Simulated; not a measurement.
Two isomers of CH5AlClFOSi: A = `O[Si](F)([AlH2])CCl`, B = `[CH3][Al]([Cl])[SiH](O)F`.

Program: an electronic-structure code. Geometries: PBE0-D4/def2-TZVP. ΔE: electronic, gas phase. CCSD(T)/CBS adds triple-zeta CCSD(T) − MP2 to the extrapolated MP2 energy (def2 sets, frozen cores). DFT in def2-TZVPP. B3LYP here is the variant with VWN-RPA as its local correlation; programs differ in this. One conformer a species, not always the lowest. Close contacts that the SMILES don't draw, and that count in the energies: Cl···Al 2.57 Å in `O[Si](F)([AlH2])CCl`.

A:

```xyz
11

O    -1.129    0.153   -1.903
Si   -0.208    0.548   -0.605
F     0.611    1.879   -1.003
Al   -1.061    0.343    1.689
C     1.172   -0.767   -0.325
Cl    1.135   -0.978    1.481
H    -0.816    0.384   -2.780
H    -0.728    1.456    2.772
H    -2.121   -0.800    1.993
H     2.189   -0.467   -0.574
H     0.956   -1.749   -0.744
```

B:

```xyz
11

C     1.6358   -0.8991   -0.9508
Al   -0.2626   -0.8254   -0.5397
Cl   -1.4834   -2.4229   -1.1767
Si   -1.4087    0.9571    0.7351
O    -0.5661    1.4547    2.0563
F    -1.5952    2.1959   -0.2780
H     1.8283   -1.4739   -1.8599
H     2.1759   -1.3929   -0.1347
H     2.0711    0.0968   -1.0705
H    -2.7544    0.6299    1.2658
H     0.3593    1.6797    1.9530
```

Task: Which is lower in electronic energy at CCSD(T)/CBS, and by how much? (Estimate.)

Result: The calculation gave: B, by 221.7 kJ/mol.

Task: Give E(B) − E(A) in kJ/mol with HF/def2-TZVPP, PBE0-D4, B3LYP-D4, CCSD(T)/def2-TZVPP, PBE-D4, MP2/def2-TZVPP, ωB97M-V. (Best estimate.)

Result: the program gave: HF/def2-TZVPP -240.0, PBE0-D4 -216.2, B3LYP-D4 -222.2, CCSD(T)/def2-TZVPP -221.1, PBE-D4 -211.4, MP2/def2-TZVPP -227.9, ωB97M-V -215.7. None reverses the order clearly.

Largest T1 diagnostic: 0.012.

The D4 term adds +8.2 kJ/mol with B3LYP and +3.9 kJ/mol with PBE0; it sums over pairs of atoms, weighted by their polarisabilities, and B3LYP, whose exchange is more repulsive, gets the larger term. From PBE to PBE0 (25 % exact exchange), in def2-TZVPP and without D4, E(B) − E(A) moves by −3.8 kJ/mol.

Wall times of runs on species here (11 atoms): PBE-D4/def2-TZVPP single point (2 runs), 2.1 to 4.1 s each; PBE0-D4/def2-TZVPP single point (2 runs), 3 to 6 s each; B97M-V/def2-TZVPP single point, 8.5 s; wB97M-V/def2-TZVPP single point (2 runs), 8.5 to 20 s each; CCSD(T)/def2-TZVPP single point (2 runs), 82 s to 7 min each; PBE0-D4/def2-TZVP vibrational analysis, 4.8 min. They ran on 4 threads of Arm Neoverse V1 or Intel Xeon 6975P-C (where recorded). Some hosts were shared, and the program was a development build.
